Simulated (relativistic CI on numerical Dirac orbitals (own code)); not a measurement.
# Calculated levels, No⁶⁰⁺

Method of calculation: Dirac-Coulomb-Breit CI, orbitals from a KLI potential per configuration, model QED (radiative potential, 1s self-energy scaled to tabulated hydrogen-like ionisation energies), unscaled Slater integrals (own radial code, finite nucleus).

Configuration list (outside the closed core [Ar] 3d10): 4s2 4p6 4d6, 4s2 4p6 4d5 4f, 4s2 4p5 4d7, 4s2 4p5 4d6 4f, 4s 4p6 4d7, 4s 4p6 4d6 4f, 4s2 4p6 4d5 5s, 4s2 4p6 4d4 4f 5s, 4s2 4p6 4d5 5d, 4s2 4p6 4d5 6s, 4s 4p6 4d6 5s, 4p6 4d8, 4p5 4d9, 4p5 4d8 4f, 4s2 4p6 4d4 5s2, 4s2 4p6 4d3 4f 5s2, 4s2 4p5 4d4 4f 5s2, 4s 4p6 4d4 4f 5s2. Double excitations out of closed p, d and f shells are left out; levels of such configurations are missing from the list, as are those of other unlisted configurations, and high levels can miss mixing partners.

The lowest level is 4s2 4p6 4d6 3F_4, with 42 % of that term; Hund's rules for 4s2 4p6 4d6 give 5D with J = 4, of which the calculation keeps J, while another term leads.

```tsv
No.	Configuration	Term	J	E (Ry)	%	Lifetime (s)	jj configuration (%)
1	4s2 4p6 4d6	3F	4	0.0000	42		4d5/2^2 (99)
2	4s2 4p6 4d6	3P	2	0.3946	35	4.24e+01	4d5/2^2 (99)
3	4s2 4p6 4d6	3P	0	1.4202	59	9.31e-02	4d5/2^2 (98)
4	4s2 4p6 4d6	5D	3	6.7341	54	1.01e-07	4d3/2^3 4d5/2^3 (99)
5	4s2 4p6 4d6	5D	4	6.7487	46	1.16e-07	4d3/2^3 4d5/2^3 (99)
6	4s2 4p6 4d6	5D	1	6.9946	40	8.68e-08	4d3/2^3 4d5/2^3 (99)
7	4s2 4p6 4d6	3G	5	7.1370	62	5.30e-07	4d3/2^3 4d5/2^3 (99)
8	4s2 4p6 4d6	3H	6	7.1399	62	6.74e-04	4d3/2^3 4d5/2^3 (99)
9	4s2 4p6 4d6	3F	2	7.5064	46	1.86e-07	4d3/2^3 4d5/2^3 (99)
10	4s2 4p6 4d6	3D	3	7.5880	34	3.24e-07	4d3/2^3 4d5/2^3 (99)
11	4s2 4p6 4d6	3P	0	7.9718	54	1.50e-05	4d3/2^3 4d5/2^3 (97)
12	4s2 4p6 4d6	3P	1	8.2828	74	2.37e-07	4d3/2^3 4d5/2^3 (99)
13	4s2 4p6 4d6	1G	4	8.2911	49	6.59e-06	4d3/2^3 4d5/2^3 (99)
14	4s2 4p6 4d6	3F	3	8.3459	59	4.70e-07	4d3/2^3 4d5/2^3 (99)
15	4s2 4p6 4d6	1D	2	8.3666	29	1.28e-06	4d3/2^3 4d5/2^3 (98)
16	4s2 4p6 4d6	5D	2	13.7418	66	5.05e-08	4d3/2^2 4d5/2^4 (99)
17	4s2 4p6 4d6	5D	0	13.8821	66	4.50e-08	4d3/2^2 4d5/2^4 (99)
18	4s2 4p6 4d6	3H	4	14.0127	41	6.58e-08	4d3/2^2 4d5/2^4 (99)
19	4s2 4p6 4d6	5D	3	14.1328	37	6.83e-08	4d3/2^2 4d5/2^4 (98)
20	4s2 4p6 4d6	3H	5	14.2221	62	1.09e-07	4d3/2^2 4d5/2^4 (99)
21	4s2 4p6 4d6	1I	6	14.3805	62	1.93e-07	4d3/2^2 4d5/2^4 (99)
22	4s2 4p6 4d6	3F	3	14.5715	43	9.81e-08	4d3/2^2 4d5/2^4 (99)
23	4s2 4p6 4d6	3D	1	14.6100	51	8.00e-08	4d3/2^2 4d5/2^4 (99)
24	4s2 4p6 4d6	1G	4	14.7423	47	1.38e-07	4d3/2^2 4d5/2^4 (99)
25	4s2 4p6 4d6	3F	2	14.8164	35	1.21e-07	4d3/2^2 4d5/2^4 (99)
26	4s2 4p6 4d6	3F	2	15.4307	62	7.68e-08	4d3/2^2 4d5/2^4 (99)
27	4s2 4p6 4d6	3F	4	15.6215	62	1.28e-07	4d3/2^2 4d5/2^4 (99)
28	4s2 4p6 4d6	1D	2	16.4234	71	1.51e-07	4d3/2^2 4d5/2^4 (99)
29	4s2 4p6 4d6	1S	0	17.3446	77	1.16e-07	4d3/2^2 4d5/2^4 (98)
30	4s2 4p6 4d6	3P	1	21.1172	56	3.33e-08	4d3/2 4d5/2^5 (99)
31	4s2 4p6 4d6	1G	4	21.7014	33	5.01e-08	4d3/2 4d5/2^5 (99)
32	4s2 4p6 4d6	3P	2	21.9699	26	5.15e-08	4d3/2 4d5/2^5 (99)
33	4s2 4p6 4d6	3F	3	22.0685	36	5.35e-08	4d3/2 4d5/2^5 (99)
34	4d5(2F) 4f	3H°	4	23.8441	21	1.01e-10	4d5/2 4f5/2 (98)
35	4d5(2F) 4f	3G°	3	24.0045	20	1.04e-10	4d5/2 4f5/2 (98)
36	4d5(2F) 4f	3F°	2	24.1920	25	4.46e-10	4d5/2 4f5/2 (98)
37	4d5(2D) 4f	3H°	5	24.4530	19	7.12e-09	4d5/2 4f5/2 (96)
38	4d5(2D) 4f	3D°	1	24.5588	25	8.47e-11	4d5/2 4f5/2 (96)
39	4d5(2D) 4f	3P°	0	24.6867	45	4.70e-09	4d5/2 4f5/2 (98)
40	4d5(2D) 4f	3F°	4	26.3515	25	2.35e-11	4d5/2 4f7/2 (91)
41	4d5(2D) 4f	3H°	6	26.5201	28	7.57e-10	4d5/2 4f7/2 (92)
42	4d5(2F) 4f	3D°	2	26.6539	19	2.04e-11	4d5/2 4f7/2 (78)
43	4d5(2D) 4f	3G°	5	26.9063	17	6.48e-12	4d5/2 4f7/2 (58)
44	4p5 4d7(4F)	3D°	3	27.0887	15	7.78e-12	4d5/2 4f7/2 (64)
45	4p5 4d7(4F)	5G°	6	27.4658	53	4.39e-11	4p3/2^3 4d5/2^3 (91)
46	4p5 4d7(2D)	3P°	0	27.8132	59	4.24e-11	4p3/2^3 4d5/2^3 (97)
47	4d5(4P) 4f	3D°	1	28.1195	27	3.83e-12	4d5/2 4f7/2 (86)
48	4p5 4d7(2G)	3G°	5	28.1838	26	1.67e-12	4p3/2^3 4d5/2^3 (57)
49	4p5 4d7(2P)	3D°	3	28.1963	34	2.96e-12	4p3/2^3 4d5/2^3 (64)
50	4p5 4d7(2D)	3F°	4	28.6587	49	6.00e-12	4p3/2^3 4d5/2^3 (88)
51	4p5 4d7(2P)	3P°	2	28.7337	31	9.27e-12	4p3/2^3 4d5/2^3 (90)
52	4s2 4p6 4d6	3P	0	28.8241	62	2.80e-08	4d5/2^6 (99)
53	4p5 4d7(4F)	3F°	4	28.9497	32	2.13e-12	4p3/2^3 4d5/2^3 (72)
54	4p5 4d7(2D)	3P°	2	29.0163	24	1.94e-12	4p3/2^3 4d5/2^3 (69)
55	4p5 4d7(2P)	3D°	3	29.1210	27	1.89e-12	4p3/2^3 4d5/2^3 (65)
56	4p5 4d7(2D)	3D°	3	29.4757	44	4.16e-12	4p3/2^3 4d5/2^3 (86)
57	4p5 4d7(2D)	3P°	1	29.4871	20	1.92e-12	4p3/2^3 4d5/2^3 (60)
58	4p5 4d7(2D)	1P°	1	30.1560	23	2.41e-12	4p3/2^3 4d5/2^3 (69)
59	4d5(2F) 4f	3H°	4	30.3894	20	1.52e-10	4d3/2^3 4d5/2^2 4f5/2 (97)
60	4d5(2F) 4f	3G°	3	30.4619	21	5.32e-11	4d3/2^3 4d5/2^2 4f5/2 (97)
61	4d5(6S) 4f	7F°	2	30.5685	23	3.91e-11	4d3/2^3 4d5/2^2 4f5/2 (96)
62	4d5(2F) 4f	3D°	1	30.6817	25	9.59e-12	4d3/2^3 4d5/2^2 4f5/2 (89)
63	4d5(4P) 4f	5D°	0	30.6821	29	1.11e-10	4d3/2^3 4d5/2^2 4f5/2 (95)
64	4s2 4p6 4d5 4f	3H°	5	30.7055	23	1.13e-10	4d3/2^3 4d5/2^2 4f5/2 (98)
65	4d5(2H) 4f	3I°	6	30.7123	29	1.79e-10	4d3/2^3 4d5/2^2 4f5/2 (98)
66	4d5(2F) 4f	3I°	5	30.8022	19	2.38e-10	4d3/2^3 4d5/2^2 4f5/2 (96)
67	4d5(4D) 4f	5H°	3	30.8513	22	1.97e-11	4d3/2^3 4d5/2^2 4f5/2 (96)
68	4d5(4G) 4f	3G°	4	30.9051	20	6.04e-11	4d3/2^3 4d5/2^2 4f5/2 (98)
69	4d5(4D) 4f	5G°	2	30.9188	45	2.71e-10	4d3/2^3 4d5/2^2 4f5/2 (98)
70	4d5(2H) 4f	3K°	7	30.9587	31	1.01e-09	4d3/2^3 4d5/2^2 4f5/2 (97)
```

Energies count from the lowest computed level; ° marks odd parity; lifetimes are radiative, by E1, M1, E2, M2, E3 decay to levels of this space only. Percentages are summed over parent terms; the parents shown are those of the largest component, closed shells are left out there. Filled j subshells are mostly left out of the jj labels.

The mean weight of the leading LS term, summed over parents, in these 70 levels is 39 %, and that of the leading jj configuration (from the same eigenvectors) 93 %, so jj coupling describes them better and the LS labels are nominal.

At this charge energies of transitions that change n are usually good to better than 1 %, and those within a shell (Δn = 0) to a few per cent.

LS names give the leading component of a level, which can be under half, so a name can repeat, a term be missing and a line seem to break the LS rules.

Timing: the run behind this took 9.6 s of wall time on one thread of Arm Neoverse V2. The host was shared with other jobs.
